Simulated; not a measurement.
Species: I2+. Configuration: [Kr] 4d10 5s2 5p3. All-electron calculation, Dirac Kohn-Sham, LDA (Slater exchange, Perdew-Zunger correlation), spin-unpolarised, spherical densities, finite nucleus; open shells fill j = l - 1/2 first; Fermi nuclear charge, rms radius 4.75 fm. Program: a radial shooting solver on a logarithmic mesh with Libxc functionals.

Normalised radial functions P(r) = r R(r) (large component), r in bohr:

r	4p1/2	4d3/2	5s1/2
0.001452	0.0052	0.0000	0.0344
0.001677	0.0063	0.0000	0.0388
0.001937	0.0077	0.0000	0.0436
0.002219	0.0092	0.0000	0.0487
0.002563	0.0112	0.0001	0.0545
0.00296	0.0138	0.0001	0.0608
0.003418	0.0169	0.0001	0.0675
0.003916	0.0206	0.0002	0.0743
0.004522	0.0255	0.0003	0.0818
0.005223	0.0315	0.0004	0.0896
0.005984	0.0386	0.0006	0.0968
0.00691	0.0479	0.0008	0.1043
0.007981	0.0594	0.0012	0.1112
0.009217	0.0736	0.0017	0.1170
0.01056	0.0899	0.0025	0.1210
0.01219	0.1107	0.0036	0.1230
0.01408	0.1358	0.0053	0.1219
0.01627	0.1655	0.0076	0.1168
0.01863	0.1982	0.0108	0.1075
0.02152	0.2376	0.0156	0.0920
0.02485	0.2815	0.0224	0.0701
0.0287	0.3288	0.0319	0.0412
0.03289	0.3746	0.0442	0.0078
0.03798	0.4211	0.0619	-0.0330
0.04386	0.4607	0.0855	-0.0774
0.05025	0.4861	0.1147	-0.1195
0.05803	0.4928	0.1543	-0.1594
0.06702	0.4703	0.2037	-0.1885
0.0774	0.4101	0.2636	-0.2000
0.08868	0.3131	0.3290	-0.1888
0.1024	0.1660	0.4051	-0.1492
0.1183	-0.0215	0.4829	-0.0806
0.1366	-0.2346	0.5541	0.0121
0.1565	-0.4365	0.6050	0.1107
0.1807	-0.6175	0.6280	0.2088
0.2087	-0.7259	0.6048	0.2776
0.2391	-0.7284	0.5286	0.2953
0.2762	-0.6021	0.3831	0.2489
0.3189	-0.3418	0.1718	0.1337
0.3683	0.0255	-0.0930	-0.0335
0.422	0.4211	-0.3699	-0.2076
0.4874	0.8216	-0.6586	-0.3636
0.5629	1.1308	-0.9048	-0.4436
0.65	1.2943	-1.0742	-0.4141
0.7447	1.2986	-1.1445	-0.2794
0.8601	1.1646	-1.1215	-0.0454
0.9933	0.9383	-1.0133	0.2367
1.147	0.6805	-0.8477	0.5099
1.314	0.4553	-0.6678	0.7126
1.518	0.2665	-0.4806	0.8353
1.753	0.1381	-0.3184	0.8521
2.008	0.0656	-0.1987	0.7810
2.319	0.0258	-0.1094	0.6416
2.679	0.0085	-0.0538	0.4735
3.093	0.0023	-0.0232	0.3121
3.544	0.0006	-0.0092	0.1881
4.093	0.0001	-0.0029	0.0964
4.727	0.0000	-0.0008	0.0424
5.459	0.0000	-0.0002	0.0157
6.254	0.0000	0.0000	0.0052
7.223	0.0000	0.0000	0.0013

4p1/2: eigenvalue -155.01 eV, 2 radial nodes at r = 0.116, 0.365 bohr, <r> = 0.772 bohr, 90 % of the charge inside 1.13 bohr. 4d3/2: eigenvalue -71.339 eV, 1 radial node at r = 0.351 bohr, <r> = 0.913 bohr, 90 % of the charge inside 1.39 bohr. 5s1/2: eigenvalue -36.107 eV, 4 radial nodes at r = 0.0339, 0.134, 0.359, 0.881 bohr, <r> = 1.87 bohr, 90 % of the charge inside 2.71 bohr.

The run behind this took 0.16 s of wall time on one thread (processor not recorded).
